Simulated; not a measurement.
**Counterpoise correction, worked out**

The pair of CH2O (SMILES C=O, atoms 1–4) and SiH3F (SMILES [SiH3]F, atoms 5–9), both closed shells, in one local arrangement (a lower one may exist), relaxed at PBE0-D4/def2-TZVP:

```
9
angstrom
C -0.1433 0.0362 -2.0476
O -0.1276 -0.8714 -1.2652
H -0.0787 1.0887 -1.7172
H -0.2235 -0.1428 -3.1375
Si 0.1133 -0.0697 1.6382
F 0.0951 1.2772 0.7614
H 1.2896 -0.8843 1.2657
H -1.1588 -0.7988 1.4483
H 0.2342 0.3649 3.0539
```

Computed with an electronic-structure code (basis: def2-TZVPPD); correlated methods freeze the cores.

CCSD(T) total energies in eV:

| system | geometry | basis functions | energy |
| --- | --- | --- | --- |
| pair | pair | all | -13741.64594 |
| CH2O | as in the pair | all (partner as ghosts) | -3111.36118 |
| SiH3F | as in the pair | all (partner as ghosts) | -10630.14198 |
| CH2O | as in the pair | its own | -3111.35136 |
| SiH3F | as in the pair | its own | -10630.12598 |
| CH2O | free (PBE0-D4 minimum) | its own | -3111.34808 |
| SiH3F | free (PBE0-D4 minimum) | its own | -10630.13474 |

(1) Work out the interaction energy with and without the counterpoise correction, the superposition error, and the binding energy from the relaxed fragments.

No T1 diagnostic of these runs exceeds 0.017.

## Answers

(1) Without correction: -13741.64594 − (-3111.35136) − (-10630.12598) = -0.16860 eV.
With correction (each fragment in the whole basis): -13741.64594 − (-3111.36118) − (-10630.14198) = -0.14278 eV = -3.29 kcal/mol.
The superposition error is the difference, 0.02582 eV, 15 % of the uncorrected value: each fragment borrows its partner's functions.
Deformation from the free shapes: -0.00328 eV for CH2O and 0.00876 eV for SiH3F (a small negative value is possible, since the free shapes are minima of another method).
Binding energy from relaxed fragments: -0.14278 + (-0.00328) + 0.00876 = -0.13730 eV = -3.17 kcal/mol (electronic, without zero-point energy; negative means bound). For comparison, the corrected interaction energy by CCSD(T) at an estimated basis limit (MP2 extrapolated from triple and quadruple zeta, plus CCSD(T) − MP2 in triple zeta) is -0.161 eV; triple zeta with the correction binds less.

For scale, one of the runs: CCSD(T)/def2-TZVPPD, 250 basis functions, launched by `dft run in.yaml --threads 4 --pin off --events-out ev --progress --plain --max-ram 9574MiB`. The run took 2.2 min on 4 CPU threads of an Arm Neoverse V1 (shared host), with 5.3 GiB of host memory at its peak.
